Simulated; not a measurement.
`[CH3][Ge]([OH])([F])[Cl]`. The species carries charge 0 and has multiplicity 1.

```xyz
9

C     1.142   -0.743    0.027
Ge   -0.540    0.165    0.158
O    -0.516    1.651   -0.768
F    -0.883    0.580    1.803
Cl   -2.216   -1.026   -0.440
H     1.316   -1.035   -1.008
H     1.126   -1.629    0.660
H     1.934   -0.069    0.355
H    -1.362    2.106   -0.787
```

Q: What are the harmonic wavenumbers in cm⁻¹ at PBE0-D4/def2-TZVP (finite differences of forces, unscaled)? (Estimate.)

A: the program gave: 92, 136, 164, 190, 213, 238, 271, 428, 634, 710, 749, 818, 824, 930, 1273, 1446, 1448, 3078, 3176, 3181, 3889.

Q: Is this a minimum?

A: Yes, all 21 modes are real.

Q: Give the ideal-gas thermochemistry at 298.15 K and 1 bar (rigid rotor, harmonic oscillator; point group C1, symmetry number 1).

A: Zero-point energy 142.9 kJ/mol; H(298) − E = 165.8 kJ/mol; entropy 366.9 J/(mol·K), of which translation 172.1, rotation 115.2, vibration 79.5; G(298) − E = 56.4 kJ/mol. Modes under 100 cm⁻¹ are hindered rotations or soft bends, so the harmonic entropy is rough.

Q: And at 400, 500, 600, 800 and 1000 K?

A: 
| T (K) | H − E (kJ/mol) | S (J/mol/K) | G − E (kJ/mol) |
| --- | --- | --- | --- |
| 400 | 178.1 | 402.1 | 17.2 |
| 500 | 191.4 | 431.8 | -24.5 |
| 600 | 205.7 | 457.8 | -69.0 |
| 800 | 236.5 | 502.0 | -165.1 |
| 1000 | 269.3 | 538.6 | -269.3 |

Wall-clock times of runs on this molecule (9 atoms): PBE0-D4/def2-TZVP relaxation, 38 s; PBE0-D4/def2-TZVP vibrational analysis, 75 s. They ran on one NVIDIA H100 GPU, with 2 threads of AMD EPYC 7R13. The hosts and some GPUs were shared, and the program was a development build.
